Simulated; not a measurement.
`O[SiH](Cl)[S][GeH2][Cl]` + `CCF` → `O[SiH](Cl)CF` + `C[S][GeH2][Cl]`  (formal exchange of groups at the Si–S bond)

Gas-phase electronic energies from the program, PBE0-D4/def2-TZVP geometries. CCSD(T)/CBS adds triple-zeta CCSD(T) − MP2 to the extrapolated MP2 energy (def2 sets, frozen cores). Functionals use def2-TZVPP. B3LYP here is the variant with VWN-RPA as its local correlation; programs differ in this. For Ge outer-core shells are correlated without core-valence functions, which leaves a few kJ/mol of doubt a bond. Scalar relativity is left out up to krypton. One conformer a species, not always the lowest.

`O[SiH](Cl)[S][GeH2][Cl]`:

```xyz
10

O     0.334   -2.608    1.080
Si    0.551   -1.218    0.263
Cl   -0.055   -1.401   -1.692
S    -0.588    0.292    1.238
Ge   -0.595    1.891   -0.295
Cl    1.423    2.289   -0.932
H    -0.560   -2.932    1.206
H     1.995   -0.945    0.264
H    -1.383    1.486   -1.541
H    -1.123    3.144    0.409
```

`CCF`:

```xyz
8

C     0.038   -0.750    0.169
C    -0.091    0.721   -0.114
F     0.855    1.111   -1.050
H    -0.710   -1.053    0.906
H     1.027   -0.983    0.566
H    -0.119   -1.334   -0.740
H     0.074    1.320    0.786
H    -1.075    0.968   -0.524
```

`O[SiH](Cl)CF`:

```xyz
9

O     0.220   -0.202   -1.826
Si   -0.135   -0.733   -0.327
Cl   -2.145   -1.096   -0.121
C     0.344    0.567    0.953
F    -0.170    1.798    0.550
H    -0.101    0.667   -2.075
H     0.594   -2.000   -0.125
H    -0.043    0.339    1.950
H     1.434    0.661    1.021
```

`C[S][GeH2][Cl]`:

Z-matrix (Å, degrees):
```
C
S 1 1.815
H 1 1.089 2 110.8
H 1 1.090 2 111.3 3 123.0
H 1 1.090 2 106.4 3 -118.4
Ge 2 2.193 1 99.2 3 -61.2
Cl 6 2.164 2 109.8 1 62.6
H 6 1.531 2 108.5 1 -179.6
H 6 1.535 2 111.4 1 -53.1
```

```tsv
level	ΔE (kJ/mol)	difference from CCSD(T)/CBS
PBE-D4	109.6	-4.0
B3LYP-D4	110.2	-3.4
ωB97M-V	111.1	-2.5
B2PLYP	108.5	-5.1
PBE	104.8	-8.8
PBE0	109.8	-3.8
B3LYP	102.1	-11.5
HF/def2-TZVPP	109.8	-3.8
CCSD/def2-TZVPP	111.4	-2.2
CCSD(T)/def2-TZVPP	112.5	-1.1
HF/def2-QZVPP	109.6	-4.0
MP2/def2-QZVPP	119.5	5.9
SCS-MP2/def2-QZVPP	114.3	0.7
HF/CBS(def2)	109.6	-4.0
MP2/CBS(def2)	120.0	6.4
CCSD/CBS(def2)	112.5	-1.1
CCSD(T)/CBS	113.6	0
```

Largest T1 diagnostic among the species: 0.011.

From PBE to PBE0 (25 % exact exchange), in def2-TZVPP and without D4, ΔE moves by +5.0 kJ/mol. The D4 term adds +8.1 kJ/mol with B3LYP and +4.5 kJ/mol with PBE0; it sums over pairs of atoms, weighted by their polarisabilities, and B3LYP, whose exchange is more repulsive, gets the larger term.

CCSD(T)/CBS has its own doubt, a few kJ/mol and more with outer-core shells, so smaller differences from it don't rank the levels.

Wall times of runs on species here (8 to 10 atoms): PBE-D4/def2-TZVPP single point (4 runs), 1.6 to 3.6 s each on 2 to 4 threads, plus one NVIDIA H100 GPU for one of the runs; B3LYP-D4/def2-TZVPP single point (4 runs), 2 to 5.5 s each on 2 to 4 threads, plus one NVIDIA H100 GPU for one of the runs; B97M-V/def2-TZVPP single point (2 runs), 5.5 to 10 s each on 2 to 4 threads; MP2/def2-QZVPP single point (4 runs), 4.8 to 23 s each on 2 to 4 threads, plus one NVIDIA H100 GPU for one of the runs; PBE0-D4/def2-TZVP relaxation (4 runs), 9.5 to 42 s each on 2 to 4 threads, plus one NVIDIA H100 GPU for one of the runs; PBE0-D4/def2-TZVP vibrational analysis (2 runs), 30 s to 2.1 min each on 2 to 4 threads. They ran on AMD EPYC 7R13 or Arm Neoverse V1 (where recorded). Some hosts and some GPUs were shared, and the program was a development build.
